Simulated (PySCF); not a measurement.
Calculation: PBE-D3(BJ)/def2-TZVP // r2SCAN-D4/def2-SVP in PySCF 2.14.0. All species are isolated molecules in the gas phase. One relaxed conformer stands for a flexible species; it need not be the lowest. 

Reference species: [Sc(H2O)6]3+ (charge +3, multiplicity 1).

HOMO–LUMO gap: 5.54 eV
mean distance from the central atom to its bonded neighbours: 2.130 Å
HOMO: -21.67 eV
charge on the central atom (Mulliken): 1.41 e

Changed species: [Ir(H2O)6]3+ (M = Ir, multiplicity 1; the reference has M = Sc, multiplicity 1).

Question: What does the change do to the HOMO–LUMO gap, mean distance from the central atom to its bonded neighbours, HOMO and charge on the central atom (Mulliken)?

Answer: the HOMO–LUMO gap falls by 2.48 eV, to 3.06 eV; the mean distance from the central atom to its bonded neighbours drops by 0.058 Å, to 2.072 Å; the HOMO increases by 2.05 eV, to -19.62 eV; the charge on the central atom (Mulliken) falls by 0.56 e, to 0.85 e.
